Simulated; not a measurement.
F V, configuration 1s1 2s2 2p1 3d1 (not the ground configuration). All-electron calculation, Dirac Kohn-Sham, PBE, spin-unpolarised, spherical densities, point nucleus; open shells are shared between the two j in proportion to 2j + 1. Program: a radial shooting solver on a logarithmic mesh with Libxc functionals.

Normalised radial functions P(r) = r R(r) (large component), r in bohr:

```
   r/bohr * 2p1/2, o 3d3/2 (the largest magnitude, 1.18, reaches the edge; | marks zero, & curves that meet)
  0.01706 &
  0.01908 o*
  0.02134 o*
  0.02387 o*
   0.0267 o*
  0.02986 o*
   0.0334 o *
  0.03736 o *
  0.04179 o  *
  0.04674 o  *
  0.05228 o   *
  0.05848 o    *
  0.06541 o     *
  0.07316 o      *
  0.08183 o       *
  0.09153 o         *
   0.1024 o           *
   0.1145 o             *
   0.1281 o               *
   0.1433 |o                 *
   0.1602 |o                    *
   0.1792 |o                       *
   0.2021 |o                           *
    0.226 | o                              *
   0.2528 | o                                  *
   0.2828 |  o                                     *
   0.3163 |   o                                        *
   0.3538 |    o                                           *
   0.3957 |      o                                            *
   0.4426 |       o                                             *
    0.495 |         o                                            *
   0.5537 |           o                                          *
   0.6193 |              o                                      *
   0.6927 |                 o                                *
   0.7748 |                    o                         *
   0.8667 |                       o                 *
   0.9694 |                          o        *
    1.084 |                            o*
    1.213 |                       *       o
    1.356 |                 *               o
    1.517 |            *                     o
    1.697 |        *                        o
    1.898 |     *                          o
    2.123 |  *                           o
    2.375 | *                         o
    2.656 |*                     o
    2.971 *                  o
    3.323 *             o
    3.717 *         o
    4.157 *      o
     4.65 *   o
    5.201 * o
    5.818 *o
    6.507 &
```

2p1/2: eigenvalue -124.62 eV, 0 radial nodes, <r> = 0.679 bohr, 90 % of the charge inside 1.11 bohr. 3d3/2: eigenvalue -34.712 eV, 0 radial nodes, <r> = 1.91 bohr, 90 % of the charge inside 2.94 bohr.

Run time: the calculation behind this needed 0.08 s of wall time on one thread (processor not recorded).
